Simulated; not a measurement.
Relaxation of Al2H4O3 (intended: SMILES [OH][Al]([OH])[O][AlH2]; every atom displaced at random, sigma 0.10 A). Method: B3LYP (VWN5)/def2-TZVP, restricted.

Input:
```yaml
crystal:
  periodic: [false, false, false]
  atoms:
    - { symbol: O, position_ang: [-1.668, 1.7166, 0.6475] }
    - { symbol: Al, position_ang: [-0.662, 0.0399, -0.1656] }
    - { symbol: O, position_ang: [-1.6118, -1.5778, 0.3324] }
    - { symbol: O, position_ang: [0.6822, 0.1189, -1.2203] }
    - { symbol: Al, position_ang: [2.1579, -0.248, -0.2326] }
    - { symbol: H, position_ang: [-2.157, 2.2211, -0.3444] }
    - { symbol: H, position_ang: [-2.1851, -1.3755, 1.1561] }
    - { symbol: H, position_ang: [2.5678, -1.7201, -0.3886] }
    - { symbol: H, position_ang: [2.8761, 0.8249, 0.2155] }
basis:
  gaussian: { orbitals: def2-TZVP }
hamiltonian:
  xc: b3lyp5
magnetization:
  spin_polarized: false
relax:
  f_tol: 0.004
  max_steps: 150
  escape_saddle: false
```

Output:

```
[...]
these checks for a lower state are left out or cut short: starts, cluster_reference, orbital_swaps, neighbouring_geometries, increment
integrals: 0.11 GiB planned
1147 factors; their error is unknown
mean field: 0.92 GiB planned
mean field -19405.17442791 eV, -713.1270069261 hartree, gradient 1.1e-5 eV, S^2 0.000000; 0 other end points of the search recorded, 0 dependent functions left out
the calculation of the forces begins
reference -19405.17473162 eV, -713.1270180872 hartree; 27, 27 occupied and 164, 164 virtual orbitals, 1147 factors
relax step  17: F+E_penalty+E_count = -19405.17442791 eV  Δ(F+E_penalty+E_count) = -9.062e-4 eV  max|allowed force component| = 4.919e-2 eV/Å  Δτ_max = 0.0614 Å  (31 SCF iters, accepted)
these checks for a lower state are left out or cut short: starts, cluster_reference, orbital_swaps, neighbouring_geometries, increment
integrals: 0.11 GiB planned
1147 factors; their error is unknown
mean field: 0.92 GiB planned
mean field -19405.17500855 eV, -713.1270282641 hartree, gradient 1.2e-5 eV, S^2 0.000000; 0 other end points of the search recorded, 0 dependent functions left out
the calculation of the forces begins
reference -19405.17531152 eV, -713.1270393980 hartree; 27, 27 occupied and 164, 164 virtual orbitals, 1147 factors
relax step  18: F+E_penalty+E_count = -19405.17500855 eV  Δ(F+E_penalty+E_count) = -5.806e-4 eV  max|allowed force component| = 6.218e-2 eV/Å  Δτ_max = 0.0679 Å  (30 SCF iters, accepted)
these checks for a lower state are left out or cut short: starts, cluster_reference, orbital_swaps, neighbouring_geometries, increment
integrals: 0.11 GiB planned
1147 factors; their error is unknown
mean field: 0.92 GiB planned
mean field -19405.17534021 eV, -713.1270404523 hartree, gradient 1.1e-5 eV, S^2 0.000000; 0 other end points of the search recorded, 0 dependent functions left out
the calculation of the forces begins
reference -19405.17564265 eV, -713.1270515669 hartree; 27, 27 occupied and 164, 164 virtual orbitals, 1147 factors
relax step  19: F+E_penalty+E_count = -19405.17534021 eV  Δ(F+E_penalty+E_count) = -3.317e-4 eV  max|allowed force component| = 5.381e-2 eV/Å  Δτ_max = 0.0551 Å  (30 SCF iters, accepted)
these checks for a lower state are left out or cut short: starts, cluster_reference, orbital_swaps, neighbouring_geometries, increment
integrals: 0.11 GiB planned
1147 factors; their error is unknown
mean field: 0.92 GiB planned
mean field -19405.17560352 eV, -713.1270501289 hartree, gradient 1.1e-5 eV, S^2 0.000000; 0 other end points of the search recorded, 0 dependent functions left out
the calculation of the forces begins
reference -19405.17590569 eV, -713.1270612334 hartree; 27, 27 occupied and 164, 164 virtual orbitals, 1147 factors
relax step  20: F+E_penalty+E_count = -19405.17560352 eV  Δ(F+E_penalty+E_count) = -2.633e-4 eV  max|allowed force component| = 3.387e-2 eV/Å  Δτ_max = 0.0335 Å  (31 SCF iters, accepted)
these checks for a lower state are left out or cut short: starts, cluster_reference, orbital_swaps, neighbouring_geometries, increment
integrals: 0.11 GiB planned
1147 factors; their error is unknown
mean field: 0.92 GiB planned
mean field evaluation 160: about -19405.1472 eV, gradient 5.9e-3 eV
mean field -19405.17562299 eV, -713.1270508444 hartree, gradient 1.1e-5 eV, S^2 0.000000; 0 other end points of the search recorded, 0 dependent functions left out
the calculation of the forces begins
reference -19405.17592489 eV, -713.1270619391 hartree; 27, 27 occupied and 164, 164 virtual orbitals, 1147 factors
relax step  21: F+E_penalty+E_count = -19405.17562299 eV  Δ(F+E_penalty+E_count) = -1.947e-5 eV  max|allowed force component| = 2.110e-2 eV/Å  Δτ_max = 0.0504 Å  (31 SCF iters, accepted)
these checks for a lower state are left out or cut short: starts, cluster_reference, orbital_swaps, neighbouring_geometries, increment
integrals: 0.11 GiB planned
1147 factors; their error is unknown
mean field: 0.92 GiB planned
mean field -19405.17570358 eV, -713.1270538062 hartree, gradient 1.1e-5 eV, S^2 0.000000; 0 other end points of the search recorded, 0 dependent functions left out
the calculation of the forces begins
reference -19405.17600544 eV, -713.1270648991 hartree; 27, 27 occupied and 164, 164 virtual orbitals, 1147 factors
relax step  22: F+E_penalty+E_count = -19405.17570358 eV  Δ(F+E_penalty+E_count) = -8.059e-5 eV  max|allowed force component| = 1.109e-2 eV/Å  Δτ_max = 0.0159 Å  (32 SCF iters, accepted)
these checks for a lower state are left out or cut short: starts, cluster_reference, orbital_swaps, neighbouring_geometries, increment
integrals: 0.11 GiB planned
1147 factors; their error is unknown
mean field: 0.92 GiB planned
mean field -19405.17571718 eV, -713.1270543058 hartree, gradient 1.1e-5 eV, S^2 0.000000; 0 other end points of the search recorded, 0 dependent functions left out
the calculation of the forces begins
reference -19405.17601906 eV, -713.1270653997 hartree; 27, 27 occupied and 164, 164 virtual orbitals, 1147 factors
relax step  23: F+E_penalty+E_count = -19405.17571718 eV  Δ(F+E_penalty+E_count) = -1.360e-5 eV  max|allowed force component| = 1.008e-2 eV/Å  Δτ_max = 0.0076 Å  (32 SCF iters, accepted)
these checks for a lower state are left out or cut short: starts, cluster_reference, orbital_swaps, neighbouring_geometries, increment
integrals: 0.11 GiB planned
1147 factors; their error is unknown
mean field: 0.92 GiB planned
mean field -19405.17572316 eV, -713.1270545255 hartree, gradient 7.9e-5 eV, S^2 0.000000; 0 other end points of the search recorded, 0 dependent functions left out
the calculation of the forces begins
reference -19405.17602504 eV, -713.1270656194 hartree; 27, 27 occupied and 164, 164 virtual orbitals, 1147 factors
relax step  24: F+E_penalty+E_count = -19405.17572316 eV  Δ(F+E_penalty+E_count) = -5.977e-6 eV  max|allowed force component| = 9.439e-3 eV/Å  Δτ_max = 0.0004 Å  (20 SCF iters, accepted)
these checks for a lower state are left out or cut short: starts, cluster_reference, orbital_swaps, neighbouring_geometries, increment
integrals: 0.11 GiB planned
1147 factors; their error is unknown
mean field: 0.92 GiB planned
mean field -19405.17575081 eV, -713.1270555416 hartree, gradient 1.1e-5 eV, S^2 0.000000; 0 other end points of the search recorded, 0 dependent functions left out
the calculation of the forces begins
reference -19405.17605267 eV, -713.1270666347 hartree; 27, 27 occupied and 164, 164 virtual orbitals, 1147 factors
relax step  25: F+E_penalty+E_count = -19405.17575081 eV  Δ(F+E_penalty+E_count) = -2.765e-5 eV  max|allowed force component| = 1.050e-3 eV/Å  Δτ_max = 0.0051 Å  (32 SCF iters, accepted)
these checks for a lower state are left out or cut short: starts, cluster_reference, orbital_swaps, neighbouring_geometries, increment
integrals: 0.11 GiB planned
1147 factors; their error is unknown
mean field: 0.92 GiB planned
mean field evaluation 192: about -19405.1757 eV, gradient 1.6e-1 eV
mean field -19405.17575401 eV, -713.1270556594 hartree, gradient 1.6e-5 eV, S^2 0.000000; 0 other end points of the search recorded, 0 dependent functions left out
the calculation of the forces begins
reference -19405.17605585 eV, -713.1270667516 hartree; 27, 27 occupied and 164, 164 virtual orbitals, 1147 factors
relax step  26: F+E_penalty+E_count = -19405.17575401 eV  Δ(F+E_penalty+E_count) = -3.207e-6 eV  max|allowed force component| = 3.399e-3 eV/Å  Δτ_max = 0.0049 Å  (23 SCF iters, accepted)
integrals: 0.11 GiB planned
1147 factors; their error is unknown
mean field: 0.92 GiB planned
mean field -19405.17575401 eV, -713.1270556594 hartree, gradient 1.7e-5 eV, S^2 0.000000; 1 other end points of the search recorded, 0 dependent functions left out
the calculation of the forces begins
reference -19405.17605585 eV, -713.1270667516 hartree; 27, 27 occupied and 164, 164 virtual orbitals, 1147 factors
Total energy: -19405.17605585 eV, -713.1270667516 hartree
Atom 0 at    -2.026376     1.301620    -0.295092 Å, force     0.003399    -0.001460    -0.000282 eV/Å
Atom 1 at    -0.999560     0.037351     0.181525 Å, force    -0.002518     0.001322     0.000199 eV/Å
Atom 2 at    -1.674681    -1.269778     1.022319 Å, force     0.000936    -0.000614    -0.000224 eV/Å
Atom 3 at     0.647990     0.022584    -0.140456 Å, force     0.000504    -0.000172    -0.000064 eV/Å
Atom 4 at     2.303502    -0.222657    -0.342776 Å, force     0.000133    -0.000314    -0.001174 eV/Å
Atom 5 at    -1.728737     2.076357    -0.773326 Å, force    -0.000624     0.000383     0.000124 eV/Å
Atom 6 at    -2.609540    -1.309895     1.230377 Å, force    -0.000914     0.000078     0.000533 eV/Å
Atom 7 at     2.800546    -0.969108    -1.640472 Å, force    -0.000239     0.000994     0.001429 eV/Å
Atom 8 at     3.286955     0.333526     0.757901 Å, force    -0.000677    -0.000218    -0.000542 eV/Å
Dipole moment:    -0.047963     0.225507    -0.112551 e Å
```

Vibrations at the relaxed geometry, end of the output:

```
Atom 0 at    -2.026376     1.301620    -0.295092 Å, force     0.003487    -0.001469    -0.000309 eV/Å
Atom 1 at    -0.999560     0.037351     0.181525 Å, force    -0.002679     0.001313     0.000237 eV/Å
Atom 2 at    -1.674681    -1.269778     1.022320 Å, force     0.000986    -0.000679    -0.000213 eV/Å
Atom 3 at     0.647990     0.022584    -0.140456 Å, force     0.000514    -0.000247    -0.000014 eV/Å
Atom 4 at     2.303502    -0.222657    -0.342776 Å, force     0.000164    -0.000261    -0.001215 eV/Å
Atom 5 at    -1.728737     2.076357    -0.773326 Å, force    -0.000616     0.000405     0.000133 eV/Å
Atom 6 at    -2.609540    -1.309895     1.230377 Å, force    -0.000903     0.000147     0.000498 eV/Å
Atom 7 at     2.800546    -0.969108    -1.640472 Å, force    -0.000257     0.000977     0.001413 eV/Å
Atom 8 at     3.286955     0.333525     0.757901 Å, force    -0.000696    -0.000185    -0.000530 eV/Å
Dipole moment:    -0.047968     0.225506    -0.112549 e Å
Vibrations: 59.47 63.81 73.35 214.28 265.50 294.23 330.50 364.73 487.93 565.93 625.42 644.23 659.59 791.96 833.09 923.14 1109.43 1941.05 1944.59 3898.93 3906.60 cm⁻¹, zero-point energy 1.239703 eV
```

Outcome: the intended bonds are there; minimum. Bonds are judged by distance (1.2 times the sum of covalent radii, 1.32 for bridging hydrogen, 1.5 where pieces are held stiffly; atoms across a flat four-ring of two O, N, S or halogen bridges, and doubly bridged s-block atoms, are not joined).
